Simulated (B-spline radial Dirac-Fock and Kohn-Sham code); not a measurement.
**Magnetic form factor of the 6d shell of Bk**

System: atomic berkelium in the configuration 1s2 2s2 2p6 3s2 3p6 3d10 4s2 4p6 4d10 4f14 5s2 5p6 5d10 5f9 6s2 6p6 6d1 7s1 (an excited configuration).

The run's input, task.json:

```json
{"items": [{
  "Z": 97,
  "q": 0,
  "cfg": [[1, 0, 2], [2, 0, 2], [2, 1, 6], [3, 0, 2], [3, 1, 6], [3, 2, 10], [4, 0, 2], [4, 1, 6], [4, 2, 10], [4, 3, 14], [5, 0, 2], [5, 1, 6], [5, 2, 10], [5, 3, 9], [6, 0, 2], [6, 1, 6], [6, 2, 1], [7, 0, 1]],
  "A": 247,
  "rrms": 5.8153,
  "do": ["scatter"],
  "s": [0.0, 0.05, 0.1, 0.15, 0.2, 0.25, 0.3, 0.35, 0.4, 0.45, 0.5, 0.6, 0.7, 0.8, 0.9, 1.0, 1.1, 1.2, 1.4, 1.6, 1.8, 2.0, 2.5, 3.0, 3.5, 4.0, 5.0, 6.0],
  "pz": [0, 0.1, 0.2, 0.3, 0.4, 0.5, 0.6, 0.8, 1.0, 1.2, 1.4, 1.6, 1.8, 2.0, 2.5, 3.0, 4.0, 5.0, 7.0, 10.0, 15.0, 20.0, 30.0, 40.0, 60.0, 100.0],
  "hv_scatter": [1000, 2000, 5000, 8047.8, 17479.3, 30000, 200000, 1000000]
}]}
```

Launch: `python xray_run.py task.json out`

The computed values come from a B-spline atomic structure program: Dirac-Fock densities. ⟨j_K⟩ is the integral of the 6d radial density with the spherical Bessel function j_K(4πsr), s = sin θ/λ.

```
s (Å⁻¹)     ⟨j0⟩     ⟨j2⟩     ⟨j4⟩
      0   1.0000   0.0000   0.0000
   0.05   0.6711   0.1166   0.0102
    0.1   0.2550   0.1933   0.0571
   0.15   0.0648   0.1612   0.0873
    0.2  -0.0008   0.1093   0.0886
   0.25  -0.0172   0.0668   0.0770
    0.3  -0.0155   0.0370   0.0619
   0.35  -0.0087   0.0178   0.0473
    0.4  -0.0019   0.0063   0.0346
   0.45   0.0031   0.0003   0.0241
    0.5   0.0060  -0.0022   0.0159
    0.6   0.0068  -0.0018   0.0053
    0.7   0.0045   0.0008   0.0006
    0.8   0.0019   0.0027  -0.0007
    0.9   0.0001   0.0034  -0.0003
      1  -0.0007   0.0032   0.0006
    1.1  -0.0008   0.0024   0.0014
    1.2  -0.0004   0.0015   0.0019
    1.4   0.0006   0.0002   0.0019
    1.6   0.0010  -0.0003   0.0013
```

Radial moments of the shell: ⟨r²⟩ = 23.25, ⟨r⁴⟩ = 1229, ⟨r⁶⟩ = 117800 in powers of bohr.
